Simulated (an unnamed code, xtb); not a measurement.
# CHBrFSn−: where a starting geometry ends

The starting geometry of this gas-phase singlet has its atoms placed at random.

```yaml
atoms:
  - { symbol: C, position_ang: [-0.6091, 0.8697, -1.2864] }
  - { symbol: Br, position_ang: [-0.2396, -1.0017, -0.6777] }
  - { symbol: F, position_ang: [1.2948, 1.3848, 0.3487] }
  - { symbol: Sn, position_ang: [1.4800, 0.4349, -1.1499] }
  - { symbol: H, position_ang: [-1.0006, 1.4780, -0.6359] }
```

**Question.** Guess where an optimisation with r2SCAN-D4/def2-SVPD ends from this start.

**Answer.** It ends as a structure given below by its coordinates. Distances that change by over a tenth: C1–H5 (0.97 → 1.10 Å), F3–Sn4 (1.78 → 2.06 Å). Contacts that open: Br2–Sn4 (2.29 → 3.53 Å).

The energy falls by 4.14 eV over 22 steps:

```
step  E − E(last) (eV)
   1             4.142
   3             0.965
   6             0.853
   8             0.848
  10             0.847
  13             0.783
  15             0.396
  17             0.049
  20             0.001
  22             0.000
```

Final geometry (Å):

| atom | x (Å) | y (Å) | z (Å) |
| --- | --- | --- | --- |
| C | -0.3054 | 0.3834 | -0.8064 |
| Br | -1.2848 | -1.1435 | -1.5406 |
| F | 1.8084 | 2.3314 | 0.1457 |
| Sn | 1.7491 | 0.4663 | -0.7280 |
| H | -1.0417 | 1.1283 | -0.4719 |

From the same start GFN2-xTB ends elsewhere, differing in Br2–Sn4 (2.78 against 3.53 Å here).

From so rough a start the end depends on the optimiser's path, so another program may land elsewhere. No frequencies were run, so the end isn't proven a minimum. Atoms past krypton carry core potentials, without spin–orbit terms. Run with the unnamed code, 74 s on 2 threads of Intel(R) Xeon(R) Platinum 8375C CPU @ 2.90GHz (Ice Lake) (shared host).
